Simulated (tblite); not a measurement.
Species: C5H10N3O (charge +1).
Structure used (GFN2-xTB), in Å, numbered top down from 1:
```xyz
19
C5H10N3O angstrom
N      2.3367   -1.5187   -0.4998
C      2.2141   -0.2197   -0.2138
N      3.3261    0.5245   -0.2061
C      0.9769    0.3888    0.0830
C     -0.2524   -0.2338    0.0428
C     -1.4863    0.3557    0.3426
O     -1.6273    1.6511    0.7655
C     -2.6652   -0.3597    0.2130
N     -3.8489    0.1784    0.4799
H      3.2350   -1.9227   -0.7041
H      1.5394   -2.1278   -0.4844
H      3.2837    1.5124   -0.0281
H      4.2250    0.1269   -0.4210
H      1.0383    1.4364    0.3413
H     -0.3128   -1.2696   -0.2570
H     -0.7690    2.0682    0.8856
H     -2.6389   -1.3864   -0.1177
H     -3.8780    1.1410    0.7828
H     -4.7063   -0.3357    0.3763
```

All values are computed: GFN2-xTB (tblite) harmonic vibrations without scaling, gas phase. This tight-binding method is rough: wavenumbers can miss measured ones by several per cent, in bad cases by 10 to 20. One conformer, not necessarily the lowest.

Harmonic wavenumbers (cm⁻¹): 40.8, 90.8, 113.3, 177.7, 233.7, 243.1, 275.4, 283.7, 320.9, 360.7, 420.1, 425.6, 461.7, 493.0, 497.1, 511.3, 514.2, 588.9, 611.0, 640.8, 750.3, 860.3, 898.8, 907.7, 945.6, 1007.4, 1019.6, 1032.6, 1145.1, 1218.8, 1264.2, 1291.2, 1316.9, 1370.6, 1401.9, 1426.0, 1459.1, 1494.3, 1555.9, 1580.5, 1635.6, 3072.4, 3085.2, 3101.7, 3438.0, 3478.8, 3484.8, 3522.9, 3539.9, 3549.2, 3563.4.

A = 4815, B = 653.8, C = 576.1 MHz; mass 128.082 u (most abundant isotopes); point group C1, symmetry number 1.

**Question.** Zero-point energy?

**Answer.** Half the sum of the wavenumbers: 33361 cm⁻¹ = 399.09 kJ/mol.

**Question.** Entropy at 298.15 K, 1 bar (ideal gas, RRHO, classical rotation)?

**Answer.** Translation 169.38, rotation 123.69, vibration 130.99: S = 424.1 J/(mol K).

**Question.** And Cp and H(298.15 K) − H(0)?

**Answer.** Cp = 181.39 J/(mol K), of which vibrations give 148.13 (their classical limit is 51 R = 424.0); H(298.15 K) − H(0) = 31.59 kJ/mol without the zero-point energy, 21.68 from vibrations.

**Question.** Blend soft modes into free rotors: weight 1/[1 + (100 cm⁻¹/ν̃)⁴] for the oscillator and the rest for a rotor with moment μB/(μ + B), μ = h/(8π²ν), B = 10⁻⁴⁴ kg m². What vibrational entropy results?

**Answer.** 122.63 J/(mol K) in place of 130.99, which changes −T·S at 298.15 K by +2.49 kJ/mol.

**Question.** Which modes carry the vibrational entropy at 298.15 K?

**Answer.** 40.8 cm⁻¹: 21.84; 90.8 cm⁻¹: 15.24; 113.3 cm⁻¹: 13.44; 177.7 cm⁻¹: 9.84; 233.7 cm⁻¹: 7.74; 243.1 cm⁻¹: 7.45 J/(mol K); the other 45 give 55.44 together.

**Question.** How do the functions run with temperature in this model?

**Answer.** 
```csv
T (K),S (J/(mol K)),Cp (J/(mol K)),H − H(0) (kJ/mol),G − H(0) (kJ/mol),ln q(vib)
100,289.2,78.5,5.28,-23.64,1.55
200,361.3,134.9,16.01,-56.25,4.18
300,425.2,182.2,31.93,-95.63,7.07
500,536.3,254.1,76.05,-192.10,12.89
800,671.1,318.2,162.85,-374.05,21.04
1000,745.3,345.9,229.40,-515.86,25.96
```

q(vib) and H(0) count from the zero-point level.

**Question.** What must be added to the electronic energy to get the Gibbs energy at 298.15 K and 1 bar?

**Answer.** ZPE + [H(298.15 K) − H(0)] − T·S = 399.09 + 31.59 − 126.43 = 304.25 kJ/mol.

Hindered rotation and anharmonicity are outside this model. Other conformers, if any are populated, would add a mixing term that is left out.

The GFN2-xTB harmonic vibrations run behind this (19 atoms in its input) needed 0.68 s of wall time on one thread of Arm Neoverse V1. The host was shared with other jobs, which can slow a run.
